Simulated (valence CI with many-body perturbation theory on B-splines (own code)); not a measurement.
The numbers below are computed, except where a source is named.
Fm36+: what the settings do

Level of theory: configuration interaction combined with many-body perturbation theory (CI+MBPT): four valence electrons over a frozen Dirac-Fock core [Kr] 4d10 4f14, a basis of 6 s, 6 p, 5 d, 3 f, 1 g functions for each j, with the one-electron correlation potential Σ1, the two-electron term Σ2, the three-electron term Σ3, Breit, model QED; selected CI, second order for the rest, scaled by the run's own slope (own B-spline code, finite nucleus).

The last digits are not significant, and no measured levels were compared; by estimate large intervals hold to a few tenths of a per cent, small ones and those within an open d or f shell to about a per cent. The list stops below the first excitations out of the core.

The reference run has the lowest level (5s^2 5p1/2^2) J=0 and an ionisation energy of 1387.53 eV. Its largest variational space holds 6531 state functions.

Levels are named by their leading jj configuration (3d3/2^4 stands for four electrons in 3d with j = 3/2), which in mixed levels can hold well under half, so a name can repeat and another be missing.

Changed runs:
A. averaging of valence orbitals over low configurations on → off
B. natural orbitals for correlation on → off; core polarisation of operators on → off
C. hole-hole ladder in Σ2 on → off
D. cutoff of virtual states (hartree) 20000 → 266.67 (bad on purpose)

Excitation energies of the reference run in cm⁻¹, and shifts in cm⁻¹:

| Level | Reference | A | B | C | D |
| --- | --- | --- | --- | --- | --- |
| (5s^2 5p1/2 5p3/2) J=1 | 972768 | +1.9 | -162 | -141 | -456 |
| (5s^2 5p1/2 5p3/2) J=2 | 997031 | +2.5 | -79 | -111 | -453 |
| (5s 5p1/2^2 5p3/2) J=2 | 1649250 | +16 | -193 | -181 | -216 |
| (5s 5p1/2^2 5p3/2) J=1 | 1729690 | +11 | -47 | -110 | -193 |
| (5s^2 5p3/2^2) J=2 | 1989250 | +3.4 | -175 | -174 | -907 |
| Ionisation energy (eV) | 1387.53 | +0.0011 | -0.07 | -0.036 | -0.20 |

Time and hardware: 5 timed runs behind this took 35 to 49 s of wall time each (median 47 s), on one thread of Intel Xeon 6975P-C (Granite Rapids). The hosts were shared, so the times are rough.
